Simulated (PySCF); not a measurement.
**Nuclear quadrupole coupling in Hf(C5H4SH)Cl3**

Species: Hf(C5H4SH)Cl3, C₅H₅Cl₃HfS (singlet state).
Z-matrix (Å and degrees, PBE0-D3(BJ)/def2-SVP geometry), rows numbered from 1:
```
Hf
C   1  2.4854
S   2  1.7589  1  117.71
C   2  1.4222  1   72.96  3  -119.81
C   4  1.4170  1   73.74  2   114.74
C   5  1.4154  1   73.77  4   115.26
C   6  1.4154  1   73.86  5   115.29
H   3  1.3517  2   95.96  1    60.18
H   4  1.0887  1  117.40  2  -122.10
H   5  1.0898  1  117.76  4  -122.24
H   6  1.0893  1  117.72  5  -122.36
H   7  1.0886  1  118.63  2   121.70
Cl  1  2.3678  2   92.59  4  -171.27
Cl  1  2.3523  2  142.28  4    68.88
Cl  1  2.3530  2  100.88  4   -62.49
```

Field gradients from the PBE0/pcSseg-1 (def2-TZVP on Hf) density (PySCF, non-relativistic but for the core potentials past Kr), principal values in atomic units, ordered |Vxx| ≤ |Vyy| ≤ |Vzz|:

```
atom      Vxx      Vyy      Vzz
  S3   0.3844   2.4070  -2.7914
Cl13  -0.2410  -0.4887   0.7297
Cl14  -0.1793  -0.5119   0.6911
Cl15  -0.2238  -0.4754   0.6993
```

Question: Find the asymmetry η = (Vxx − Vyy)/Vzz and the couplings χ = eQV/h (234.96 MHz × Q in barn × V in au), with Q(33S) = −0.0678 b, Q(35Cl) = −0.0817 b.

Answer: 
| atom | environment | nucleus | η | χzz (MHz) | χxx (MHz) | χyy (MHz) |
| --- | --- | --- | --- | --- | --- | --- |
| S3 | sulfur bonded to C and H | 33S | 0.72 | 44.47 | -6.12 | -38.35 |
| Cl13 | chlorine bonded to Hf | 35Cl | 0.34 | -14.01 | 4.63 | 9.38 |
| Cl14 | chlorine bonded to Hf | 35Cl | 0.48 | -13.27 | 3.44 | 9.83 |
| Cl15 | chlorine bonded to Hf | 35Cl | 0.36 | -13.42 | 4.30 | 9.13 |

The tensor is traceless: Vxx + Vyy + Vzz = 0.

Question: What is Vzz at Cl13 in SI units (1 au = 9.71736 × 10²¹ V/m²)?

Answer: 0.7297 au = 7.091 × 10²¹ V/m².

Question: What couplings would deuterons (Q(2H) = 0.00286 b) have in place of the hydrogens, at this geometry?

Answer: 
```
atom  bonded to  bond length (Å)  Vzz (au)     η  χzz (kHz)
  H8         S3            1.352    0.2133  0.20        143
  H9         C4            1.089    0.3081  0.07        207
 H10         C5            1.090    0.3086  0.06        207
 H11         C6            1.089    0.3088  0.06        207
 H12         C7            1.089    0.3093  0.07        208
```

Isolated species at its PBE0-D3(BJ)/def2-SVP geometry, gas phase. Atoms past krypton carry effective core potentials; spin–orbit coupling is left out. These gradients aren't converged with respect to the basis.

Timing: the PBE0/pcSseg-1 Hf:def2-TZVP NMR shielding run behind this (15 atoms in its input) took 91 s on one thread of Arm Neoverse V1, with a peak memory of 1.4 GiB. The host was shared with other jobs, which can slow a run.
